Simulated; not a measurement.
Starting geometry of a relaxation: Hf(OH)4, start shape: tetrahedral.

```xyz
9

Hf    -0.0477     0.0000     0.0674
O     -0.0477     0.0000     2.4440
H     -0.9268     0.0000     2.8540
O      2.1930     0.0000    -0.7248
H      2.8725     0.0000    -0.0326
O     -1.1680     1.9405    -0.7248
H     -0.8537     2.2752    -1.5792
O     -1.1680    -1.9405    -0.7248
H     -0.8537    -2.2752    -1.5792
```
Charge 0, spin multiplicity 1.

### Question
Where does a relaxation with B3LYP (VWN5)/def2-TZVP with def2 ECPs, restricted as run take it?

### Answer
After 11 energy evaluations the energy has fallen by 497.2 kJ/mol and the intended bonds are there, in a shape that is tetrahedral. The end point (Cs): first-order saddle, 75i cm⁻¹. The lowest imaginary mode moves mainly H7, H9, H3. The symmetry of the start probably held the run here.
Displaced along the imaginary mode, the structure relaxes by a further 0.14 kJ/mol and now the bonds are those of the previous point, in a shape that is tetrahedral (now against before: another conformation, H–O–Hf–O torsions 23/24/96° against 0/24/25/60/96°). The end point (S4): minimum.

Final geometry:
```xyz
9

Hf    -0.0004    -0.0033     0.0000
O     -0.3150    -0.0383     1.9207
H     -0.7458     0.1688     2.7460
O      1.9159    -0.0432    -0.3395
H      2.8443     0.0720    -0.1540
O     -0.7680     1.6213    -0.7488
H     -1.2078     2.1718    -1.3916
O     -0.8342    -1.5527    -0.8325
H     -0.8893    -2.4310    -1.2003
```

Spin–orbit coupling is left out, which matters for heavy atoms. Bonds are judged by distance (1.2 times the sum of covalent radii, 1.32 for bridging hydrogen, 1.5 where pieces are held stiffly; atoms across a flat four-ring of two O, N, S or halogen bridges, and doubly bridged s-block atoms, are not joined).
